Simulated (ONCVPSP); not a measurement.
**Logarithmic derivatives: plutonium, ONCV**

| Property | Result |
| --- | --- |
| Element | Pu |
| Generator | ONCVPSP 4.0.1 |
| Type | optimised norm-conserving Vanderbilt (ONCV) |
| Functional | LDA (Perdew-Zunger) |
| Relativity | scalar-relativistic |
| Frozen core | [Xe] 4f14 |
| Valence charge | 26 |
| Reference configuration | 5d10 5f6 6s2 6p6 7s2 |
| Partial waves | 6s+7s: rc 2.05 bohr, ncon 3, nbas 6, qcut 6.1 1/bohr, 2 projectors; 6p: rc 1.90 bohr, ncon 4, nbas 8, qcut 4.1 1/bohr, 3 projectors, debl 1.4 Ha; 5d: rc 1.15 bohr, ncon 4, nbas 9, qcut 18.9 1/bohr, 2 projectors, debl 2.8 Ha; 5f: rc 1.95 bohr, ncon 4, nbas 8, qcut 9.5 1/bohr, 1 projector |
| Local potential | polynomial inside 0.90 bohr (lpopt 5, dvloc0 0 Ha) |
| Core correction | none |

In the d channel the program set the typed energies aside and used -3.896, 0.250 Ha.

The phase is arctan(r·R′/R) of the radial function R(r), unwrapped; energies in Ha, scanned from -5 to 5 Ha. A pole is an energy at which the radial function vanishes at the test radius. The pseudo phase is shifted by a multiple of π to meet the all-electron one at the reference energy, and phase errors are pseudo minus all-electron; the curves can meet again beyond the range given. Levels narrower than the energy grid can be missing from the lists of poles. Where the grid stepped over a known ghost or core level, its pole and its step of π were put in at the level’s energy.

Task: For each channel, where are the poles, and over which energies does the pseudopotential scatter like the atom?

Result:

| channel | radius (bohr) | reference energy (Ha) | poles, all-electron | poles, pseudo | unbroken range about the reference energy with phases within 0.05 rad | phase error 1 Ha above the reference energy (rad) |
| --- | --- | --- | --- | --- | --- | --- |
| s | 2.09 | -0.15 | -1.35 | -1.35, 4.14 | below 4.0 | -0.002 |
| p | 1.93 | -0.83 | 0.69 | -3.86, 0.69 | above -3.9 | +0.000 |
| d | 1.17 | -3.90 | -2.01 | -2.01 | the whole range | +0.000 |
| f | 1.98 | -0.08 | 0.31 | 0.32 | below 1.3 | +0.019 |

Note: ghosts flagged at negative energy: s at -594.2 eV, p at -105.1 eV; GHOST(+) flagged for s at 115.7 eV. A true bound ghost makes a file unfit for plane-wave use.

Phases in the d channel:

| E (Ha) | all-electron | pseudo |
| --- | --- | --- |
| -4.96 | -0.706 | -0.706 |
| -4.48 | -1.046 | -1.046 |
| -4.00 | -1.245 | -1.245 |
| -3.52 | -1.369 | -1.369 |
| -3.04 | -1.454 | -1.454 |
| -2.56 | -1.516 | -1.516 |
| -2.08 | -1.565 | -1.565 |
| -1.60 | -1.605 | -1.605 |
| -1.12 | -1.640 | -1.640 |
| -0.64 | -1.673 | -1.673 |
| -0.16 | -1.704 | -1.704 |
| 0.32 | -1.735 | -1.735 |
| 0.80 | -1.767 | -1.767 |
| 1.28 | -1.801 | -1.801 |
| 1.76 | -1.839 | -1.839 |
| 2.24 | -1.883 | -1.883 |
| 2.72 | -1.936 | -1.936 |
| 3.20 | -2.002 | -2.002 |
| 3.68 | -2.086 | -2.087 |
| 4.16 | -2.201 | -2.202 |
| 4.64 | -2.363 | -2.365 |

The phases are scanned on a grid, which can step over a narrow ghost, so a range of agreement may be shorter than given.

The ONCVPSP run behind this took 7.5 s on one thread (processor not recorded).
